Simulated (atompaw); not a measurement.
## curium (Cm): one change to a PAW (atompaw) potential, before and after

Cm, PAW, made with atompaw 4.2.0.5 (PBE, scalar-relativistic). Core [Xe] 4f14 5d10, reference 5f7 6s2 6p6 6d1 7s2 7p0. Waves: 6s (bound): rc 2.20 bohr; 7s (bound): rc 3.00 bohr; 6p (bound): rc 2.60 bohr; 7p (bound, empty): rc 3.00 bohr; 6d (bound): rc 2.45 bohr; 6d channel at 0.8 Ry: rc 3.00 bohr; 5f (bound): rc 1.30 bohr; 5f channel at 0.8 Ry: rc 1.30 bohr. Local part: bessel scheme, radius 2.35 bohr. Core correction: smooth core density matched at 2.05 bohr. Augmentation charge: besselshape compensation charge, radius 2.50 bohr; PAW radius 3.00 bohr; waves and projectors: custom rrkj gramschmidtortho.

All-electron outer shells of the reference configuration (PBE, scalar-relativistic, ld1.x):

```json
{"shell": "5p", "level (eV)": "-247.49", "outermost node (bohr)": "0.38", "outermost maximum (bohr)": "0.65"}
{"shell": "5d", "level (eV)": "-121.04", "outermost node (bohr)": "0.40", "outermost maximum (bohr)": "0.73"}
{"shell": "6s", "level (eV)": "-56.05", "outermost node (bohr)": "0.72", "outermost maximum (bohr)": "1.23"}
{"shell": "6p", "level (eV)": "-25.95", "outermost node (bohr)": "0.82", "outermost maximum (bohr)": "1.49"}
{"shell": "5f", "level (eV)": "-6.80", "outermost node (bohr)": "0.40", "outermost maximum (bohr)": "0.91"}
{"shell": "7s", "level (eV)": "-4.53", "outermost node (bohr)": "1.60", "outermost maximum (bohr)": "3.23"}
{"shell": "6d", "level (eV)": "-2.01", "outermost node (bohr)": "0.98", "outermost maximum (bohr)": "2.25"}
{"shell": "7p", "level (eV)": "-1.11", "outermost node (bohr)": "2.06", "outermost maximum (bohr)": "4.82"}
```

Change: wave 6d (bound): rc 2.45 bohr becomes 6d (bound): rc 2.92 bohr.

Cutoffs: the cutoffs (Ry, on a coarse ladder) from which the occupation-weighted sum of valence levels, in a spherical-Bessel basis at the reference potential, stays within 10 and 1 mRy of its value at 400 Ry; they do not see the model core or the augmentation charge, which bear on the density cutoff.

Task: What does the change do?

Result: The potential gets neither clearly harder nor softer (110 Ry and 180 Ry → 110 Ry and 180 Ry); the f channel sets the loose cutoff, while the largest relative change is in d, which becomes softer; the range in which the d phases agree narrows (upper end at the end of the scan → 3.1); neither file shows a bound ghost.

| quantity | base | changed |
| --- | --- | --- |
| cutoff, loose | 110 Ry | 110 Ry |
| cutoff, tight | 180 Ry | 180 Ry |
| loose cutoff by channel (10 mRy a level) | s 10 Ry, p 10 Ry, d 12 Ry, f 80 Ry | s 10 Ry, p 10 Ry, d 8 Ry, f 80 Ry |
| bound ghosts | none | none |
| s: phases at 3.02 bohr within 0.05 rad from the reference energy up to (Ry; the scan ends near 5) | 2.3 | 2.3 |
| p: phases at 3.02 bohr within 0.05 rad from the reference energy up to (Ry; the scan ends near 5) | 0.7 | 0.7 |
| d: phases at 3.02 bohr within 0.05 rad from the reference energy up to (Ry; the scan ends near 5) | to the end of the scan | 3.1 |
| f: phases at 3.02 bohr within 0.05 rad from the reference energy up to (Ry; the scan ends near 5) | to the end of the scan | to the end of the scan |
| lowest overlap eigenvalue by channel | s 0.38, p 0.09, d 0.78, f 1.00 | s 0.38, p 0.09, d 0.70, f 1.00 |

 The cutoffs see the waves, projectors and local potential, not the compensation charge or the core.

Time and hardware: two timed runs behind this took 15 s of wall time each, on one thread (processor not recorded).
